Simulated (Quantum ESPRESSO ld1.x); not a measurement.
The berkelium ion Bk5+, 92 electrons, occupied as [Rn] 5f6. Method: Dirac Kohn-Sham, PBEsol, spin-unpolarised, spherical densities, point nucleus; open shells are shared between the two j in proportion to 2j + 1; computed with ld1.x of Quantum ESPRESSO 7.5.

Unscreened Slater integrals over Kohn-Sham orbitals (cm^-1). Large and small components are both included.

F0(5f7/2,5f7/2): 182860
F2(5f7/2,5f7/2): 92343
F4(5f7/2,5f7/2): 60771
F6(5f7/2,5f7/2): 44785
F0(5f7/2,5f5/2): 184690
F2(5f7/2,5f5/2): 93247
F4(5f7/2,5f5/2): 61375
G2(5f7/2,5f5/2): 93109
G4(5f7/2,5f5/2): 61299
G6(5f7/2,5f5/2): 45183
F0(5f7/2,6p3/2): 141720
F2(5f7/2,6p3/2): 61854
G2(5f7/2,6p3/2): 36760
G4(5f7/2,6p3/2): 28079
F0(5f7/2,6p1/2): 155630
G4(5f7/2,6p1/2): 38278
F0(5f7/2,6s1/2): 164680
G3(5f7/2,6s1/2): 51103
F0(5f5/2,5f5/2): 186590
F2(5f5/2,5f5/2): 94236
F4(5f5/2,5f5/2): 62051
F0(5f5/2,6p3/2): 142430
F2(5f5/2,6p3/2): 61266
G2(5f5/2,6p3/2): 35296
G4(5f5/2,6p3/2): 27135
F0(5f5/2,6p1/2): 156600
G2(5f5/2,6p1/2): 50424
F0(5f5/2,6s1/2): 165860
G3(5f5/2,6s1/2): 50104
F0(6p3/2,6p3/2): 124300
F2(6p3/2,6p3/2): 68645
F0(6p3/2,6p1/2): 131700
G2(6p3/2,6p1/2): 67534
F0(6p3/2,6s1/2): 136000
G1(6p3/2,6s1/2): 80378
F0(6p1/2,6p1/2): 141460
F0(6p1/2,6s1/2): 147300
G1(6p1/2,6s1/2): 102000
F0(6s1/2,6s1/2): 154200

Time and hardware: the run behind this needed 2.1 s of wall time on one thread (processor not recorded).
